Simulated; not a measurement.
Ionisation ladder of neptunium, from Np88+ to Np92+. Each ion is in the ground configuration listed by NIST, and IE = E(next ion) - E(this ion), with E = 0 for the bare nucleus. Method: Dirac Kohn-Sham, PBE, spin-unpolarised, spherical densities, point nucleus; open shells are shared between the two j in proportion to 2j + 1; computed with a radial shooting solver on a logarithmic mesh with Libxc functionals.

species,configuration,E (hartree),"IE, Delta-SCF (eV)",-e(HOMO) (eV),HOMO,"IE, NIST (eV)",kind,error (eV)
Np88+,[He] 2s2 2p1,-13463.7881,29672,27966,2p3/2,32500,theory,-2828.0
Np89+,[He] 2s2,-12373.3621,33427,33217,2s1/2,33300,theory,+126.9
Np90+,[He] 2s1,-11144.9457,33837,33635,2s1/2,33722,theory,+115.0
Np91+,[He],-9901.4515,133898,133020,1s1/2,132911,theory,+986.6
Np92+,1s1,-4980.8049,135535,134761,1s1/2,135202,theory,+332.6

Reference values: NIST Atomic Spectra Database (exp. = measured, semi-emp. = semi-empirical, theory = theoretical value adopted there). Errors are taken from the NIST values before rounding. The ionisation energy per charge of the ion left behind rises most, in proportion, at Np91+ ([He]), from 371.84 to 1455.4 eV. Spin polarisation and multiplet splitting are left out, so open shells lie too high by an amount that depends on their filling. Sharing an open shell by 2j + 1 raises it above the true ground level by a part of the spin-orbit splitting, which enters the differences from NIST. Nuclear size, the Breit interaction and QED, all absent here, shift the 1s and 2s values of heavy ions.

Beside tabulated values, note that spin-unpolarised runs miss the spin-polarisation part of the exchange energy of open shells.

Timing: 5 timed runs behind this needed 0.02 to 0.04 s of wall time each (median 0.02 s), on one thread (processor not recorded).
